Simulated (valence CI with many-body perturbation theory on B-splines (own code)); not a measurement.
The numbers below are computed, except where a source is named.
Ladder of approximations for Cf26+

Method: valence CI with perturbative core correlation (CI+MBPT): four valence electrons over a frozen Dirac-Fock core [Xe] 4f14, radial functions for each j: 9 s, 9 p, 10 d, 8 f, 5 g, 3 h, 1 i, with the one-electron correlation potential Σ1 (screened to all orders), the two-electron term Σ2, the three-electron term Σ3, Breit, model QED; selected single and double excitations, second order for the rest (own B-spline code, finite nucleus).

No measured spectrum was set against this ion. As an estimate, large intervals hold to a few tenths of a per cent, small ones and those within an open d or f shell to about a per cent. Only levels of the ground parity were solved; by the run's estimate the other parity begins above the list, which can be wrong where configurations are misplaced.

Each rung adds one term. CI alone is the Dirac-Coulomb CI over the frozen core; QED comes last and gives the full result, which names the levels. Energies are above (5d3/2^4) J=0 on the same rung, in cm⁻¹.

Levels are named by their leading jj configuration (3d3/2^4 stands for four electrons in 3d with j = 3/2), which in mixed levels can hold well under half, so a name can repeat and another be missing. Letters in brackets count levels of one name in rising energy.

```
                    Level  CI alone    + Σ1    + Σ2    + Σ3  + Breit    Full
      (5d3/2^3 5d5/2) J=1    112446  113898  114353  114695   112725  113041
      (5d3/2^3 5d5/2) J=4    141184  142674  141223  141129   138928  139245
      (5d3/2^3 5d5/2) J=2    143348  144895  144205  144216   142063  142395
      (5d3/2^3 5d5/2) J=3    151030  152565  151102  150916   148773  149099
(5d3/2^2 5d5/2^2) J=0 [a]    243372  246264  247897  247907   244042  244671
(5d3/2^2 5d5/2^2) J=2 [a]    245288  248130  248660  248882   245041  245659
(5d3/2^2 5d5/2^2) J=4 [a]    252420  255355  255020  255255   251139  251773
(5d3/2^2 5d5/2^2) J=3 [a]    254628  257553  257135  257160   253147  253780
    (5d3/2^2 5d5/2^2) J=5    266275  269216  267414  267380   263167  263797
    (5d3/2^2 5d5/2^2) J=1    271271  274227  274353  274225   270237  270873
    (5d3/2^2 5d5/2^2) J=6    274845  277809  275178  275228   270853  271484
(5d3/2^2 5d5/2^2) J=3 [b]    280296  283215  281951  281645   277610  278237
(5d3/2^2 5d5/2^2) J=4 [b]    283340  286302  284842  284249   280062  280697
(5d3/2^2 5d5/2^2) J=2 [b]    283997  286950  286239  285931   281865  282501
(5d3/2^2 5d5/2^2) J=2 [c]    307577  310530  311350  310771   306810  307446
(5d3/2^2 5d5/2^2) J=4 [c]    319431  322430  320308  319660   315549  316190
(5d3/2^2 5d5/2^2) J=2 [d]    342232  345272  344036  342909   338873  339523
(5d3/2^2 5d5/2^2) J=0 [b]    370541  373723  374298  373078   368971  369649
  (5d3/2 5d5/2^3) J=4 [a]    384324  388654  389587  389470   383522  384463
  (5d3/2 5d5/2^3) J=3 [a]    385529  389861  391279  391079   385207  386149
  (5d3/2 5d5/2^3) J=1 [a]    394758  399085  401211  400756   394948  395889
      (5d3/2 5d5/2^3) J=5    401194  405593  405238  405007   398836  399785
      (5d3/2 5d5/2^3) J=6    404654  409061  407811  407717   401436  402383
  (5d3/2 5d5/2^3) J=2 [a]    413916  418283  419583  419177   413256  414203
  (5d3/2 5d5/2^3) J=3 [b]    419789  424165  424501  423713   417726  418672
      (5d3/2 5d5/2^3) J=0    436234  440517  440416  438420   432622  433550
  (5d3/2 5d5/2^3) J=1 [b]    445926  450309  450907  449883   444082  445029
  (5d3/2 5d5/2^3) J=3 [c]    447637  452045  452078  451060   445120  446071
  (5d3/2 5d5/2^3) J=4 [b]    450965  455357  455365  454329   448330  449277
  (5d3/2 5d5/2^3) J=2 [b]    457227  461596  461347  459892   454031  454974
            (5d5/2^4) J=4    534720  540523  543693  543021   535107  536372
```

Problem. How does the ionisation energy move along the ladder, and which term matters most?

Solution. CI alone 742.74, + Σ1 745.09, + Σ2 746.75, + Σ3 746.76, + Breit 746.23, + QED 746.31 eV. The largest step is Σ1, 2.35 eV. NIST lists 744 ± 4 eV (theoretical).

Time and hardware: the calculation behind this took 2.1 min on one thread of Arm Neoverse V2. The host was shared, so the time is rough.
